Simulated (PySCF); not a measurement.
Computed with PBE-D3(BJ)/def2-TZVP // PBE0-D3(BJ)/def2-TZVP (PySCF 2.14.0). Gas-phase values, no solvent. 

Reference species (SMILES): `Cl[Si][AlH2]` (neutral, multiplicity 3).

| Item | Result |
|---|---|
| dipole moment | 0.63 D |

After one change: the dipole moment rises by 0.09 D.

Q: What was changed between the two runs? The new species is one of these.
A) `O=C[Si]Cl`
B) `C=C[Si]Cl`
C) `O[Si]Cl`
D) `[SiH3][Si]Cl`

A: A, `O=C[Si]Cl`
